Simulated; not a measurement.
Basis sets compared for mer-FeBr3(NCMe)3 (C₆H₉Br₃FeN₃). Charge 0, multiplicity 2. Geometry PBE-D4/def2-SVP. The program on 2 threads of AMD EPYC 7R13 on a shared host and a share (18 GiB) of an NVIDIA H100 80GB HBM3; times are rough, and most runs start from earlier orbitals.

```xyz
22

Fe    0.253    0.708    0.388
Br   -1.895    1.572   -0.334
Br    2.272   -0.527    0.909
Br    0.937    2.710    1.469
N    -0.311   -0.921   -0.495
C    -0.659   -1.897   -1.030
C    -1.102   -3.105   -1.699
H    -2.094   -2.942   -2.168
H    -1.186   -3.940   -0.974
H    -0.380   -3.398   -2.488
N     1.042    1.356   -1.165
C     1.555    1.823   -2.102
C     2.205    2.448   -3.239
H     2.590    3.447   -2.945
H     1.490    2.581   -4.075
H     3.059    1.833   -3.588
N    -0.497    0.171    2.001
C    -0.944   -0.104    3.043
C    -1.479   -0.400    4.359
H    -1.293    0.457    5.039
H    -0.990   -1.298    4.787
H    -2.573   -0.574    4.307
```

The 6-31G sets use Cartesian d functions. B3LYP takes the VWN-RPA correlation. Single mean-field runs in def2-TZVP are fitted with def2-universal-jkfit.

Binding counts from free atoms (Fe quintet, Br doublet, N quartet, C triplet, H doublet) in the same basis, without a counterpoise term.

```csv
level,functions,energy (Eh),HOMO (eV),LUMO (eV),binding per atom (eV),wall time
PBE-D4/def2-SVP,298,-9381.3821,-4.26,-3.78,4.38,4.4 s
B3LYP-D4/6-31G,215,-9383.4008,-5.60,-2.60,4.01,7 s
PBE0-D4/def2-SVP,298,-9381.6312,-5.60,-2.30,4.17,6 s
```

Question: Estimate the rows for PBE-D4/def2-TZVP (with forces), B3LYP-D4/def2-TZVP, PBE0-D4/def2-TZVP.

Answer: 
```tsv
level	functions	energy (Eh)	HOMO (eV)	LUMO (eV)	binding per atom (eV)	wall time
PBE-D4/def2-TZVP (with forces)	522	-9382.9359	-4.55	-4.08	4.31	4.2 s
B3LYP-D4/def2-TZVP	522	-9384.9305	-5.66	-2.78	4.11	8.5 s
PBE0-D4/def2-TZVP	522	-9383.1743	-5.88	-2.49	4.12	10 s
```
